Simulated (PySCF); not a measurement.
Isomers C₄H₆F₂O:

A. SMILES CO/C(F)=C(\C)F
B. `C(C(C)(C)F)(=O)F`
C. SMILES FC(F)[C@@H]1CCO1

Spectrum 1. $^{13}$C{$^{1}$H} NMR (computed): δ 170.8 (C), 93.8 (C), 27.0 (CH3).

Spectrum 2. $^{13}$C{$^{1}$H} NMR (computed): δ 122.5 (CH), 83.7 (CH), 72.6 (CH2), 21.4 (CH2).

Spectrum 3. $^{13}$C{$^{1}$H} NMR (computed): δ 162.2 (C), 135.5 (C), 55.0 (CH3), 14.9 (CH3).

Computational details: GFN2-xTB geometry, GIAO PBE0/pcSseg-1 shieldings, in PySCF 2.14.0 with density-fitted response routines (gas phase, rapidly exchanging positions averaged, no relativistic terms, one conformer).

Scale: $^{13}$C against TMS (reference shieldings calculated alike). Splittings of carbon signals by F and P are missing where no couplings were computed. Shifts are as computed. Against solution values, carbons near 30 ppm lie about +3 ppm off and those near 130 ppm about +5 ppm. Of 1211 compounds with measured shifts, 218 miss one by over three times the rms of a fit or turn the order of signals round; such compounds aren't used in these exercises.

Q: Which spectrum belongs to which compound?

A: 1–B, 2–C, 3–A.

- Spectrum 1 (B): 3 $^{13}$C signals; δC 93.8 is a fully substituted sp3 carbon bonded to F, α to a carbonyl; δC 27.0 is a methyl carbon.
- Spectrum 2 (C): 4 $^{13}$C signals; δC 122.5 is an sp3 CH bonded to 2 F; δC 83.7 is an sp3 CH bonded to O.
- Spectrum 3 (A): 4 $^{13}$C signals; δC 162.2 is an alkene carbon bearing oxygen; δC 55.0 is a methyl carbon bonded to O.

Cost: 3 timed runs behind this (PBE0/pcSseg-1 NMR shielding; inputs of 13 atoms) took 11 to 40 s of wall time each, on one thread of Arm Neoverse V1 or Arm Neoverse V2 (where recorded). Some hosts were shared with other jobs.
